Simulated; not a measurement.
The numbers below are computed, except where a source is named.
Ionisation ladder of protactinium, from Pa LXVII to Pa LXXXVIII. Each ion is in the ground configuration listed by NIST, and IE = E(next ion) - E(this ion). Code: a radial shooting solver on a logarithmic mesh with Libxc functionals. Model: non-relativistic Kohn-Sham, PBE, spin-polarised, spherical densities, point nucleus; open shells are filled with parallel spins first (spin-orbit coupling, left out, can overturn this in heavy ions); relativity is left out, which matters for an element this heavy.

| species | configuration | E (hartree) | IE, Delta-SCF (eV) | IE, NIST (eV) | kind | error (eV) |
|---|---|---|---|---|---|---|
| Pa LXVII | [Ar] 3d7 | -20781.7117 | 7699.4 | 7690 | theory | +9.4 |
| Pa LXVIII | [Ar] 3d6 | -20498.7624 | 7864.4 | 7870 | theory | -5.6 |
| Pa LXIX | [Ar] 3d5 | -20209.7514 | 8078.1 | 8040 | theory | +38.1 |
| Pa LXX | [Ar] 3d4 | -19912.8870 | 8249.1 | 8410 | theory | -160.9 |
| Pa LXXI | [Ar] 3d3 | -19609.7398 | 8420.7 | 8590 | theory | -169.3 |
| Pa LXXII | [Ar] 3d2 | -19300.2837 | 8592.9 | 8780 | theory | -187.1 |
| Pa LXXIII | [Ar] 3d1 | -18984.5003 | 8765.3 | 8960 | theory | -194.7 |
| Pa LXXIV | [Ar] | -18662.3818 | 9234.1 | 9460 | theory | -225.9 |
| Pa LXXV | [Ne] 3s2 3p5 | -18323.0339 | 9379.7 | 9620 | theory | -240.3 |
| Pa LXXVI | [Ne] 3s2 3p4 | -17978.3351 | 9522.9 | 9790 | theory | -267.1 |
| Pa LXXVII | [Ne] 3s2 3p3 | -17628.3763 | 9712.3 | 9950 | theory | -237.7 |
| Pa LXXVIII | [Ne] 3s2 3p2 | -17271.4571 | 9860.4 | 11100 | theory | -1239.6 |
| Pa LXXIX | [Ne] 3s2 3p1 | -16909.0945 | 10005.9 | 11290 | theory | -1284.1 |
| Pa LXXX | [Ne] 3s2 | -16541.3830 | 10307.3 | 11660 | theory | -1352.7 |
| Pa LXXXI | [Ne] 3s1 | -16162.5972 | 10460.0 | 11840 | theory | -1380.0 |
| Pa LXXXII | [Ne] | -15778.1976 | 24230 | 24660 | theory | -430.1 |
| Pa LXXXIII | [He] 2s2 2p5 | -14887.7645 | 24617 | 25080 | theory | -462.8 |
| Pa LXXXIV | [He] 2s2 2p4 | -13983.0980 | 24997 | 25540 | theory | -543.3 |
| Pa LXXXV | [He] 2s2 2p3 | -13064.4866 | 25512 | 25970 | theory | -458.4 |
| Pa LXXXVI | [He] 2s2 2p2 | -12126.9532 | 25907 | 30230 | theory | -4322.6 |
| Pa LXXXVII | [He] 2s2 2p1 | -11174.8752 | 26295 | 30800 | theory | -4505.1 |
| Pa LXXXVIII | [He] 2s2 | -10208.5539 | 26831 | 31520 | theory | -4689.4 |

Reference values: NIST Atomic Spectra Database (exp. = measured, semi-emp. = semi-empirical, theory = theoretical value adopted there). The ionisation energy per charge of the ion left behind rises most, in proportion, at Pa LXXXII ([Ne]), from 129.14 to 295.49 eV. Relativity is left out here, which matters for elements this heavy. Open shells are spherical and high-spin; term and fine-structure splittings are not resolved.

Time and hardware: 23 timed runs behind this needed 0.04 to 0.11 s of wall time each (median 0.09 s), on one thread (processor not recorded).
